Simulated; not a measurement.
Input (MP2/def2-TZVP):

Input:
```yaml
crystal:
  periodic: [false, false, false]
  atoms:
    - {symbol: B, position_ang: [0.14414957, -0.00616732, -0.00768719]}
    - {symbol: H, position_ang: [-0.40731316, -1.05719127, -0.00044344]}
    - {symbol: H, position_ang: [-0.31343467, 1.08802789, 0.03887940]}
basis:
  gaussian:
    orbitals: def2-TZVP
magnetization: {spin_polarized: true, initial_magnetization: 1}
correlation: {method: mp2, electrons: outside_noble_gas}
relax: {f_tol: 0.003, max_steps: 100}
```

End of the output:

```
integrals: 0.00 GiB planned
320 factors; integrals over basis functions are off by at most 3.0e-4 eV
mean field: 0.06 GiB planned
mean field -700.97967200 eV, -25.7605278050 hartree, gradient 8.6e-6 eV, S^2 0.753595; 3 other end points of the search recorded, 0 dependent functions left out
1 core orbitals not correlated
reference -700.97967200 eV, -25.7605278050 hartree; 3, 2 occupied and 39, 40 virtual orbitals, 320 factors
densities: 0.05 GiB planned
second order -2.10781708 eV of doubles, -0.00000000 eV of singles
the calculation of the forces begins
Total energy: -703.08748908 eV, -25.8379886540 hartree
Atom 0 at     0.148926    -0.006372    -0.007942 Å, force     0.000841    -0.000036    -0.000045 eV/Å
Atom 1 at    -0.409507    -1.052646    -0.000235 Å, force    -0.000450    -0.000670     0.000010 eV/Å
Atom 2 at    -0.316017     1.083687     0.038925 Å, force    -0.000390     0.000706     0.000035 eV/Å
Dipole moment:    -0.102249     0.004375     0.005453 e Å
Checks for a lower state left out: cluster_reference
```
